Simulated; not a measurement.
```yaml
crystal:
  periodic: [false, false, false]
  atoms:
    - {symbol: Be, position_ang: [-0.296295, -0.620504, -1.174881]}
    - {symbol: Be, position_ang: [-0.806629, 1.292419, 0.571125]}
    - {symbol: Be, position_ang: [1.048598, -0.584098, 0.642304]}
    - {symbol: O, position_ang: [0.335904, 0.633936, 1.245030]}
    - {symbol: O, position_ang: [0.822783, -1.316803, -0.582577]}
    - {symbol: O, position_ang: [-1.104361, 0.595061, -0.701000]}
basis:
  gaussian: {orbitals: STO-3G}
total_charge: 1
magnetization: {spin_polarized: true, initial_magnetization: 1}
hamiltonian: {xc: {name: CAM-B3LYP}, dispersion: d3bjatm}
charge: 1
```

```sh
$ dft run in.yaml --threads 4 --pin off --events-out ev --progress --plain --max-ram 3916MiB
```

(1) Predict how the program answers.

Results:

(1) The input was rejected before any iteration. The input holds a key that doesn't belong there (the charge goes under total_charge).
```
Error: YAML parse error: error: line 15 column 1: unknown field `charge`, expected one of crystal, accuracy, basis, kpoints, hamiltonian, magnetization, projection, total_charge, correlation, batch, efield, external_charges, scf, relax, neb, saddle, md, ramp, phonons, dielectric, real_time, elastic, magnetic_configurations, gw, evaluate, workflow, output, checkpoint, execution
13 | magnetization: {spin_polarized: true, initial_magnetization: 1}
14 | hamiltonian: {xc: {name: CAM-B3LYP}, dispersion: d3bjatm}
15 | charge: 1
```

The run behind this (6 atoms in its input) lasted 0.05 s of wall time on 4 threads of Arm Neoverse V2. The host was shared with other jobs. The program was a development build.
